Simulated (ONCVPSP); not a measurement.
Configuration tests for berkelium (Bk) (ONCV)

```json
{
 "Element": "Bk",
 "Generator": "ONCVPSP 4.0.1",
 "Type": "optimised norm-conserving Vanderbilt (ONCV)",
 "Functional": "PBEsol",
 "Relativity": "scalar-relativistic",
 "Frozen core": "[Xe] 4f14",
 "Valence charge": "29",
 "Reference configuration": "5d10 5f8 6s2 6p6 6d1 7s2",
 "Partial waves": "6s+7s: rc 2.15 bohr, ncon 3, nbas 7, qcut 6.2 1/bohr, 2 projectors; 6p: rc 2.05 bohr, ncon 4, nbas 7, qcut 7.5 1/bohr, 2 projectors, debl 2.6 Ha; 5d+6d: rc 1.10 bohr, ncon 4, nbas 8, qcut 15.9 1/bohr, 2 projectors; 5f: rc 1.65 bohr, ncon 5, nbas 9, qcut 9.9 1/bohr, 2 projectors, debl 3.9 Ha",
 "Local potential": "polynomial inside 0.85 bohr (lpopt 4, dvloc0 2 Ha)",
 "Core correction": "polynomial model core, fcfact 0.15"
}
```

Energies are relative to the spin-unpolarised reference configuration 5d10 5f8 6s2 6p6 6d1 7s2; without spin polarisation the order of configurations can differ from experiment.

```csv
valence configuration,charge,ΔE all-electron (eV),error AE − PS (meV)
5d10 5f9 6s2 6p6 6d0 7s0,+2,14.439,-18
5d10 5f9 6s2 6p6 6d0 7s1 7p1,0,-0.976,-21
```

Problem. What are ΔE and the potential's error for 5d10 5f9 6s2 6p6 6d0 7s1?

Solution. ΔE = 2.344 eV all-electron; the error (AE − PS) is -23 meV.

Problem. What are ΔE and the potential's error for 5d10 5f9 6s2 6p6 6d0 7s2?

Solution. ΔE = -4.206 eV all-electron; the error (AE − PS) is -26 meV.

Levels in the configuration 5d10 5f9 6s2 6p6 6d0 7s1 7p1:

| level | all-electron (eV) | pseudo (eV) |
| --- | --- | --- |
| 5d | -123.064 | -123.147 |
| 5f | -5.348 | -5.386 |
| 6s | -56.326 | -56.189 |
| 6p | -25.564 | -25.543 |
| 7s | -5.018 | -5.009 |
| 7p | -1.663 | -1.663 |

Note: ghosts flagged at negative energy: s at -276.6 eV, p at -92.4 eV, f at -162.2 eV; no localised positive-energy state flagged. A true bound ghost makes a file unfit for plane-wave use.

The ONCVPSP run behind this took 9.3 s of wall time on one thread (processor not recorded).
